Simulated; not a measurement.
# Ligand exchange: C2H4Br2 + AlHBr2 → C2H5Br + AlBr3

Species: C2H4Br2 (1,1-dibromoethane) `CC(Br)Br`, singlet; AlHBr2 `[Br][AlH][Br]`, singlet; C2H5Br (bromoethane) `CCBr`, singlet; AlBr3 (aluminum bromide) `[Br][Al]([Br])[Br]`, singlet. The partners trade Br for H: C–Br and Al–H bonds give way to C–H and Al–Br.

Shapes, held fixed at every level: PBE0-D4/def2-TZVP. Programs: an electronic-structure code. The zero-point and thermal change to 298 K, harmonic and unscaled (PBE0-D4/def2-TZVP), is +11.9 kJ/mol.

| level | kind | ΔH(298 K) (kJ/mol) | less CCSD(T)/def2-TZVPP | core time (sum over the molecules) |
| --- | --- | --- | --- | --- |
| r2SCAN0-D4/def2-TZVPP | global hybrid | -212.8 | -10.9 | 70 s |
| wB97M-V/def2-TZVPP | range-separated hybrid | -203.5 | -1.6 | 2.4 min |
| wB97X-V/def2-TZVPP | range-separated hybrid | -202.2 | -0.3 | 96 s |
| CCSD(T)/def2-SVP | coupled cluster or CI | -208.4 | -6.5 | 78 s |
| CCSD/def2-SVP | coupled cluster or CI | -212.3 | -10.4 | – |
| CCSD/def2-TZVPP | coupled cluster or CI | -205.9 | -4.0 | – |
| CCSD(T)/def2-TZVPP | coupled cluster or CI | -201.9 | 0.0 | 18 min |

The highest level, CCSD(T)/def2-TZVPP, gives ΔH(298 K) = -201.9 kJ/mol; the levels span -212.8 to -201.9. The column of differences is taken from that level and isn't an error. No measured value is set beside it here. Relativity is left out for Br. Outer-core shells of Br are correlated, in sets that cover them unevenly. Core time is wall time times threads, on shared x86 and Arm servers, and rough.

Time and hardware: 24 timed runs behind this (inputs of 4 to 8 atoms) needed 1.9 s to 2.3 min of wall time each (median 9.3 s), on 2 to 4 threads of Arm Neoverse V1 or Arm Neoverse V2 (where recorded). For example: CCSD(T)/def2-SVP single point (4 runs), 1.9 to 9 s each; PBE0-D4/def2-TZVP vibrational analysis (4 runs), 33 s to 1.9 min each. The times give a sense of scale, and aren't a controlled comparison. Some hosts were shared with other jobs. The program was a development build.
